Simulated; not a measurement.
Species: the francium ion Fr4+. Configuration: [Hg] 6p3.

All-electron calculation, Dirac Kohn-Sham, XLYP, spin-unpolarised, spherical densities, finite nucleus; open shells are shared between the two j in proportion to 2j + 1; Fermi nuclear charge, rms radius 5.6951 fm. Program: a radial shooting solver on a logarithmic mesh with Libxc functionals.

Energy parts (hartree):
total: -24317.1020
kinetic: 28950.7560
electron-nucleus: -61927.9288
Hartree: 9094.0420
exchange-correlation: -433.9712

Orbitals (lengths in bohr, moments of r in powers of bohr; <r^-3> diverges for s and p1/2):
orbital  occ.  eigenvalue (hartree)   <1/r>      <r^2>  <r^-3>  small-component weight
1s1/2       2             -3717.438   111.3  0.0003057       -                1.12e-01
2s1/2       2             -680.6734   27.82   0.004545       -                2.61e-02
2p1/2       2             -655.6533   27.79   0.003164       -                2.62e-02
2p3/2       4             -548.7192   21.37   0.004337   28880                2.26e-02
3s1/2       2             -168.9946   10.17    0.02939       -                8.87e-03
3p1/2       2             -157.5382   10.09    0.02654       -                8.83e-03
3p3/2       4             -133.2754   8.399    0.03276    6992                7.78e-03
3d3/2       4             -114.5880   8.301    0.02477    1236                7.67e-03
3d5/2       6             -109.5311   7.941    0.02644   980.9                7.40e-03
4s1/2       2             -41.99845   4.345     0.1385       -                3.14e-03
4p1/2       2             -36.91083   4.238     0.1391       -                3.04e-03
4p3/2       4             -30.77179   3.654     0.1684    1783                2.64e-03
4d3/2       4             -22.51725   3.467     0.1710   291.2                2.43e-03
4d5/2       6             -21.37487   3.341     0.1806   225.2                2.33e-03
4f5/2       6             -10.58333   3.044     0.1838   52.94                1.98e-03
4f7/2       8             -10.30313   2.996     0.1890   49.87                1.94e-03
5s1/2       2              -9.59036   1.875     0.6295       -                9.34e-04
5p1/2       2              -7.71747   1.761     0.6985       -                8.45e-04
5p3/2       4              -6.39715   1.548     0.8512   380.6                7.13e-04
5d3/2       4              -3.68267   1.308      1.161   48.08                5.30e-04
5d5/2       6              -3.49757   1.263      1.234   36.63                5.01e-04
6s1/2       2              -2.41188  0.7804      3.157       -                2.16e-04
6p1/2       1              -1.89640  0.6921      3.946       -                1.74e-04
6p3/2       2              -1.67726  0.6184      4.795   63.14                1.45e-04
5f5/2       0              -0.99720  0.6876      4.297   2.558                1.59e-04
7s1/2       0              -0.98989  0.3750      13.08       -                6.46e-05
5f7/2       0              -0.98462  0.6746      4.441   2.366                1.53e-04

The highest occupied level is 6p3/2 at -45.641 eV. For comparison, the ionisation energy in NIST's Atomic Spectra Database is 50 eV (theoretical). In exact Kohn-Sham theory the highest level is minus the ionisation energy, but local and semilocal functionals leave it too shallow, through self-interaction and a potential that decays too fast; potentials with the right tail come closer. Summed over all electrons, <r^2> = 44.10 bohr^2, which gives a Langevin (diamagnetic) susceptibility term of -34.9 x 10^-6 cm^3/mol. The electron density at the nucleus is 4.089e+06 e/bohr^3.

Beside tabulated values, note that spin-unpolarised runs miss the spin-polarisation part of the exchange energy of open shells.

Run time: the calculation behind this took 0.17 s on one thread (processor not recorded).
